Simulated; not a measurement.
One geometry of Ni(CO)4 (NiC4O4), several levels of theory.

```yaml
crystal:
  periodic: [false, false, false]
  atoms:
    - {symbol: Ni, position_ang: [0.001472, -0.000114, 0.002227]}
    - {symbol: C, position_ang: [0.002464, -0.014797, 1.818176]}
    - {symbol: O, position_ang: [-0.003235, -0.020451, 2.972036]}
    - {symbol: C, position_ang: [1.711290, -0.001120, -0.607961]}
    - {symbol: O, position_ang: [2.796868, -0.003731, -0.999172]}
    - {symbol: C, position_ang: [-0.850491, 1.488989, -0.589287]}
    - {symbol: O, position_ang: [-1.391222, 2.434778, -0.969708]}
    - {symbol: C, position_ang: [-0.859825, -1.473989, -0.615362]}
    - {symbol: O, position_ang: [-1.407331, -2.409563, -1.010939]}
basis:
  gaussian: {orbitals: def2-SVP, initial_orbitals: start.molden}
hamiltonian: {xc: pbe, dispersion: d4}
scf: {omitted_lower_state_checks: [starts]}
output: {orbitals: {seedname: orbitals}}
```

The file start.molden holds the orbitals of an earlier run on this structure, at another level or in another basis.

```sh
$ dft run in.yaml --threads 4 --pin off --events-out ev --progress --plain --max-ram 8704MiB
```

It prints (some lines left out):

```
Functional definition: PBE
1596 factors; their error is unknown
mean field evaluation 1: about -53347.7588 eV, gradient 1.5e1 eV
mean field evaluation 2: about -53348.3650 eV, gradient 7.2e-1 eV
mean field evaluation 4: about -53348.3063 eV, gradient 7.5e-2 eV
mean field -53348.30626362 eV, -1960.5140944071 hartree, gradient 1.7e-5 eV, S^2 0.000000; 0 other end points of the search recorded, 0 dependent functions left out
reference -53348.30628913 eV, -1960.5140953447 hartree; 42, 42 occupied and 101, 101 virtual orbitals, 1596 factors
Total energy: -53348.57640129 eV, -1960.5240217835 hartree
Checks for a lower state left out: starts
```

Hardware: 4 threads of AMD EPYC 9R45 on a shared host. Wall time 0.55 s.

The first input with `correlation: {method: ccsd_t}` and without the key `hamiltonian` (abridged; 19 s):

```
Functional definition: HF
mean field -53255.23431615 eV, -1957.0937634242 hartree, gradient 2.2e-6 eV, S^2 0.000000; unrestricted orbitals would lower it
mean field evaluation 16: about -53255.3016 eV, gradient 3.7e0 eV
13 core orbitals not correlated: weight in the atoms' cores, before any rotation towards them, 1.000 or more for the frozen orbitals, at most 0.000 for the correlated occupied ones
second order -53.68851251 eV of doubles, -0.00000000 eV of singles
cycle   1  -38.17447549 eV  change     1.6e1 eV  update   7.7e-1
cycle   2  -46.10030965 eV  change    -7.9e0 eV  update    1.3e0
cycle   3  -47.59671930 eV  change    -1.5e0 eV  update   1.7e-1
cycle   4  -47.47106234 eV  change    1.3e-1 eV  update   1.0e-1
cycle   5  -47.44848759 eV  change    2.3e-2 eV  update   1.5e-2
cycle   6  -47.46793500 eV  change   -1.9e-2 eV  update   6.8e-3
cycle   7  -47.47340608 eV  change   -5.5e-3 eV  update   3.9e-3
cycle   8  -47.46683659 eV  change    6.6e-3 eV  update   2.0e-3
cycle   9  -47.46153846 eV  change    5.3e-3 eV  update   9.2e-4
cycle  10  -47.46272107 eV  change   -1.2e-3 eV  update   2.5e-4
cycle  11  -47.46326613 eV  change   -5.5e-4 eV  update   8.7e-5
cycle  12  -47.46316363 eV  change    1.0e-4 eV  update   7.4e-5
cycle  13  -47.46305332 eV  change    1.1e-4 eV  update   3.1e-5
cycle  14  -47.46316733 eV  change   -1.1e-4 eV  update   2.1e-5
cycle  15  -47.46315135 eV  change    1.6e-5 eV  update   9.0e-6
perturbative correction -2.77160503 eV, -0.1018546061 hartree
WARN: the results are in doubt because among natural orbitals full CI differs from the method by +0.209 eV
Total energy: -53305.46907253 eV, -1958.9398566708 hartree
In doubt: among natural orbitals full CI differs from the method by +0.209 eV
Checks for a lower state left out: starts
```

The first input with `gaussian: {orbitals: def2-TZVP, initial_orbitals: start.molden}` (abridged; 1.2 s):

```
Functional definition: PBE
mean field -53368.57142230 eV, -1961.2588252527 hartree, gradient 3.2e-5 eV, S^2 0.000000
Total energy: -53368.84157438 eV, -1961.2687531582 hartree
Checks for a lower state left out: starts
```

As the first input, with `gaussian: {orbitals: def2-TZVP, initial_orbitals: start.molden}`, `hamiltonian: {xc: {name: wB97X-V}}`, `output: {forces: true, orbitals: {seedname: orbitals}}` (abridged; 6.5 s):

```
Functional definition: wB97X-V
mean field -53378.31874655 eV, -1961.6170328117 hartree, gradient 1.5e-5 eV, S^2 0.000000
Total energy: -53378.31874475 eV, -1961.6170327456 hartree
Atom 0 force     0.006682    -0.007786     0.013828 eV/Å
Atom 1 force    -0.022647    -0.006941     2.598328 eV/Å
Atom 2 force     0.018635     0.007344    -2.334650 eV/Å
Atom 3 force     2.448307    -0.009080    -0.887438 eV/Å
Atom 4 force    -2.195674     0.007680     0.795268 eV/Å
Atom 5 force    -1.221554     2.139155    -0.867143 eV/Å
Atom 6 force     1.093239    -1.913414     0.774555 eV/Å
Atom 7 force    -1.234723    -2.109101    -0.896324 eV/Å
Atom 8 force     1.107735     1.892142     0.803575 eV/Å
Dipole moment:     0.000998    -0.000714     0.001844 e Å
Checks for a lower state left out: starts
```

The first input with `gaussian: {orbitals: def2-TZVP, initial_orbitals: start.molden}`, `correlation: {method: mp2}` and without the key `hamiltonian` (abridged; 4.3 s):

```
Functional definition: HF
mean field -53275.83968862 eV, -1957.8509968957 hartree, gradient 8.9e-6 eV, S^2 0.000000; unrestricted orbitals would lower it
mean field evaluation 16: about -53276.1672 eV, gradient 2.7e-1 eV
13 core orbitals not correlated: weight in the atoms' cores, before any rotation towards them, 1.000 or more for the frozen orbitals, at most 0.000 for the correlated occupied ones
second order -69.13554479 eV of doubles, -0.00000000 eV of singles
Total energy: -53344.97523341 eV, -1960.3916813050 hartree
Checks for a lower state left out: starts
```

First input, but with `gaussian: {orbitals: def2-TZVP, initial_orbitals: start.molden}`, `hamiltonian: {xc: pbe0, dispersion: d4}`, `output: {forces: true, orbitals: {seedname: orbitals}}` (abridged; 3.5 s):

```
Functional definition: PBE0
mean field -53366.21310092 eV, -1961.1721585405 hartree, gradient 1.1e-5 eV, S^2 0.000000
Total energy: -53366.44604480 eV, -1961.1807190699 hartree
Atom 0 force     0.005808    -0.007468     0.012374 eV/Å
Atom 1 force    -0.022779    -0.005667     2.439169 eV/Å
Atom 2 force     0.018670     0.008078    -2.430463 eV/Å
Atom 3 force     2.298043    -0.009074    -0.833994 eV/Å
Atom 4 force    -2.286026     0.007794     0.827538 eV/Å
Atom 5 force    -1.146524     2.008022    -0.814759 eV/Å
Atom 6 force     1.138336    -1.992295     0.805873 eV/Å
Atom 7 force    -1.158765    -1.979511    -0.841979 eV/Å
Atom 8 force     1.153236     1.970121     0.836242 eV/Å
Dipole moment:     0.000928    -0.000654     0.001709 e Å
Checks for a lower state left out: starts
```

Geometry: PBE-D4/def2-SVP.

Correlated methods freeze 13 core orbitals; core or outer-core shells of Ni are correlated, in sets that lack core-valence functions. The restricted singlet is unstable towards broken spin symmetry in Hartree–Fock (as tested in another run); at PBE-D4/def2-SVP, PBE-D4/def2-TZVP, ωB97X-V/def2-TZVP, PBE0-D4/def2-TZVP this wasn't settled. At CCSD(T)/def2-SVP the program marks the result for the charge 0 singlet as doubtful (large difference). At CCSD(T)/def2-SVP, MP2/def2-TZVP the restricted singlet (for correlated methods, its reference) is unstable: a solution with broken spin symmetry lies lower.
